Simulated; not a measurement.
Molecule: C$_{4}$H$_{11}$ClSi, charge 0, multiplicity 1. SMILES: CC(C)C[SiH2]Cl
Geometry from a B3LYP-D3(BJ)/def2-TZVP optimisation:
```
C
H 1 1.0945
C 1 1.5288 2 107.88
H 3 1.0913 1 112.00 2 -56.79
H 3 1.0914 4 107.54 1 -121.96
H 3 1.0937 4 107.77 5 -115.94
C 1 1.5293 2 107.89 3 119.77
H 7 1.0918 1 111.27 2 60.38
H 7 1.0921 8 107.99 1 122.17
H 7 1.0936 8 107.81 9 116.23
C 1 1.5386 2 107.60 3 -120.98
H 11 1.0948 1 109.66 2 -63.91
H 11 1.0981 12 105.95 1 118.34
Si 11 1.8697 12 107.00 13 113.75
H 14 1.4775 11 113.12 12 -168.02
H 14 1.4786 15 109.20 4 -167.36
Cl 14 2.0776 15 106.84 16 -115.85
```
Charge 0, spin multiplicity 1.

Quantity: atomisation energy (electronic, to ground-state atoms), in kcal/mol. Cores are frozen in the correlated levels unless marked. UHF or UKS for open shells. Spin-orbit coupling is left out. Non-relativistic. The coupled-cluster limit lacks core correlation, which all-electron functionals hold. CBS marks a two-point X^-3 extrapolation of the correlation energy; Hartree-Fock from the larger set.

```csv
level,program,atomisation energy (kcal/mol),minus last row
HF/6-31G*,unnamed code,1160.4,-368.2
HF/aug-cc-pV(T+d)Z,unnamed code,1166.4,-362.2
HF/aug-cc-pV(Q+d)Z,unnamed code,1168.4,-360.2
PBE0/def2-QZVPP,unnamed code,1525.3,-3.3
PBE-QIDH/def2-TZVPD,unnamed code,1518.8,-9.8
RI-MP2/aug-cc-pV(Q+d)Z,unnamed code,1530.3,1.7
"CCSD(T)/CBS(cc-pV(T+d)Z,cc-pV(Q+d)Z)",unnamed code,1528.6,0.0
```
